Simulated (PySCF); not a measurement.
## Electron correlation in Au²⁺ (gold, charge +2)

[Xe] 4f14 5d9, 2D determinant. Computed with PySCF 2.14 in aug-cc-pwCVTZ-PP with ECP60MDF, with a scalar-relativistic core potential. Frozen: 5s2 5p6; 9 electrons correlated.

```
  level  correlation energy (mhartree)
   CCSD                        -266.85
    (T)                          -9.14
CCSD(T)                        -275.99
```

Diagnostics: T1 = 0.0051, D1 = 0.0184, largest double amplitude 0.032.

Spin-orbit coupling, absent here, splits the open shell strongly.

Cost of the coupled-cluster step: 89 s of wall time on 2 threads of Neoverse-V2 (shared host), for 9 correlated electrons.
